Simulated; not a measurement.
Coupled-cluster diagnostics for Cu(IH)(CF3) (C4H4CuF3N2).

Geometry of the singlet (PBE-D4/def2-SVP):

```xyz
14

Cu   -0.073    1.253    0.775
C     0.025   -0.350   -0.218
N     0.804   -1.450    0.004
C     0.609   -2.449   -0.936
C    -0.340   -1.969   -1.803
N    -0.669   -0.705   -1.342
H     1.454   -1.503    0.789
H     1.146   -3.402   -0.919
H    -0.793   -2.421   -2.689
H    -1.352   -0.083   -1.774
C    -0.179    2.911    1.805
F     0.780    3.848    1.472
F    -0.034    2.738    3.169
F    -1.379    3.583    1.668
```

Correlated methods freeze 18 core orbitals.

(1) Estimate the CCSD(T) correlation energy, the shares of MP2 and (T), T1 and the reference's ⟨S²⟩ for: charge 0, singlet, own geometry in def2-SVP; and the rough time on 4 threads of Arm Neoverse V1 on a shared host.

## Answers

(1) 
| state | basis | correlation (eV) | MP2 share (%) | (T) share (%) | T1 | ⟨S²⟩ (pure) | wall time |
| --- | --- | --- | --- | --- | --- | --- | --- |
| charge 0, singlet, own geometry | def2-SVP | -48.705 | 97.0 | 3.5 | 0.019 | 0.00 (0.00) | 3.3 min |
Customary marks for T1 are 0.02 (closed shells), 0.045 (open shells) and about 0.05 (3d metals). T1 stays under 0.02 throughout.
